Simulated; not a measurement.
Gd, 64 electrons, occupied as [Kr] 4d10 4f7 5s2 5p5.5 5d1 6s2 5f0.5 (fractional occupations, a model configuration).

All-electron calculation, Dirac Kohn-Sham, PBE, spin-unpolarised, spherical densities, finite nucleus; open shells fill j = l - 1/2 first; Fermi nuclear charge, rms radius 5.1569 fm. Program: a radial shooting solver on a logarithmic mesh with Libxc functionals.

Energy parts (eV):
part                      energy
total                 -306911.90
kinetic                334634.70
electron-nucleus      -753634.97
Hartree                118880.91
exchange-correlation    -6792.55

Orbitals (lengths in bohr, moments of r in powers of bohr; r(90%) holds 90 % of the orbital's charge):
orbital  occ.  eigenvalue (eV)      <r^4>  r(90%)      <r^2>
1s1/2       2        -50046.91  1.141e-06  0.0396  0.0006550
2s1/2       2        -8263.118  0.0001809   0.144    0.01022
2p1/2       2        -7846.986  0.0001119   0.128   0.007417
2p3/2       4        -7151.135  0.0001470   0.137   0.008651
3s1/2       2        -1835.150   0.007028   0.358    0.06815
3p1/2       2        -1654.685   0.006391   0.351    0.06349
3p3/2       4        -1511.946   0.007836   0.369    0.07056
3d3/2       4        -1200.151   0.005674   0.341    0.05633
3d5/2       6        -1169.053   0.006044   0.347    0.05831
4s1/2       2        -373.2847     0.1734   0.794     0.3452
4p1/2       2        -303.0088     0.1974   0.822     0.3632
4p3/2       4        -271.2649     0.2416   0.864     0.4019
4d3/2       4        -155.4537     0.3457   0.947     0.4609
4d5/2       6        -149.7160     0.3691   0.962     0.4762
5s1/2       2         -54.1390      5.813    1.91      1.983
5p1/2       2         -34.6739      9.641    2.17      2.498
5p3/2     3.5         -30.2391      12.36    2.31      2.821
4f5/2       6         -13.6416      2.507    1.46     0.9504
4f7/2       1         -12.8842      2.700    1.48     0.9801
6s1/2       2          -6.6340      358.9    5.38      15.36
5d3/2       1          -6.0935      106.7    3.95      7.422
5f5/2     0.5          -0.2825     722000    35.3      757.1

The highest occupied level is 5f5/2 at -0.282 eV. Summed over all electrons, <r^2> = 451.1 bohr^2, which gives a Langevin (diamagnetic) susceptibility term of -357 x 10^-6 cm^3/mol. The electron density at the nucleus is 6.285e+05 e/bohr^3.

Empty levels of this run are not shown, since the potential may be unsettled where no density lies.

The calculation behind this took 0.65 s of wall time on one thread (processor not recorded).
